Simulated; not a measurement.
Q: Bk95+, 2 electrons, occupied as [He] (the NIST ground configuration). All-electron calculation, Dirac Kohn-Sham, BLYP, spin-unpolarised, spherical densities, finite nucleus; Fermi nuclear charge, rms radius 5.82 fm (estimated from 0.836 A^(1/3) + 0.57 fm). Program: a radial shooting solver on a logarithmic mesh with Libxc functionals. Some entries of the table are withheld. Estimate them.

orbital,occ.,eigenvalue (hartree),<r^2> (bohr^2)
1s1/2,2,(1),(2)
2s1/2,0,-1395.801,(3)
2p1/2,0,(4),(5)
2p3/2,0,(6),(7)

A: 
(1) 1s1/2 eigenvalue (hartree): -5397.726
(2) 1s1/2 <r^2> (bohr^2): 0.0002224
(3) 2s1/2 <r^2> (bohr^2): 0.003132
(4) 2p1/2 eigenvalue (hartree): -1383.932
(5) 2p1/2 <r^2> (bohr^2): 0.002067
(6) 2p3/2 eigenvalue (hartree): -1182.560
(7) 2p3/2 <r^2> (bohr^2): 0.003150

The run behind this needed 0.02 s of wall time on one thread (processor not recorded).
